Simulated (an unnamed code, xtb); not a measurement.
Pulling on the Sn1–H2 bond in HISn (SMILES [SnH][I]) (multiplicity 1 held, fragments rigid). Energies count from the point at 1.783 Å.
Geometry at that point (charge 0, multiplicity 1):
| atom | x (Å) | y (Å) | z (Å) |
|---|---|---|---|
| Sn | 0.4523 | 0.9150 | 0.9654 |
| H | 0.7303 | 2.1769 | -0.2634 |
| I | -0.4405 | -0.9043 | -0.9058 |

Restricted levels (R-, RO-) in cc, def2 and unpolarised 6-31G sets keep to the state of the molecule at rest. Unrestricted levels (U-) break spin symmetry where that is lower. Active spaces are followed from a long bond inwards. Levels need not reach the same state.

Frozen-core correlation. Filled d and f shells under p-block atoms count as core.

Run with the unnamed code with Gaussian orbitals; xtb for the GFN methods.  In def2 rows elements past Kr take small-core potentials, without spin–orbit coupling. The GFN methods have no spin term and hold the electronic entropy of 300 K.

```json
[
 {"level": "GFN2-xTB", "energy at R = 5.706 Å (kJ/mol)": "384.7"},
 {"level": "U-MP2/def2-SVP", "energy at R = 5.706 Å (kJ/mol)": "233.5"},
 {"level": "R-SCS-MP2/def2-SVP", "energy at R = 5.706 Å (kJ/mol)": "?"},
 {"level": "U-SCS-MP2/def2-SVP", "energy at R = 5.706 Å (kJ/mol)": "243.0"},
 {"level": "R-CCSDT/def2-SVP", "energy at R = 5.706 Å (kJ/mol)": "250.1"},
 {"level": "SC-NEVPT2 on CASSCF(2,2)/def2-SVP", "energy at R = 5.706 Å (kJ/mol)": "236.7"},
 {"level": "FIC-NEVPT4(SD) on CASSCF(2,2)/def2-SVP", "energy at R = 5.706 Å (kJ/mol)": "244.6"},
 {"level": "FIC-MRCISD on CASSCF(2,2)/def2-SVP", "energy at R = 5.706 Å (kJ/mol)": "247.3"},
 {"level": "FIC-MRCISD+Q on CASSCF(2,2)/def2-SVP", "energy at R = 5.706 Å (kJ/mol)": "248.4"}
]
```

Problem. Fill in the missing entries.

Solution. 
- R-SCS-MP2/def2-SVP, energy at R = 5.706 Å (kJ/mol): 296.3

Doubts at one or more of the structures used: a spin-contaminated determinant (U-MP2/def2-SVP, U-SCS-MP2/def2-SVP); a restricted determinant that unrestricted orbitals would lower (R-SCS-MP2/def2-SVP, R-CCSDT/def2-SVP); other coupled-cluster roots lie near (R-CCSDT/def2-SVP); T1 above 0.05 (R-CCSDT/def2-SVP).
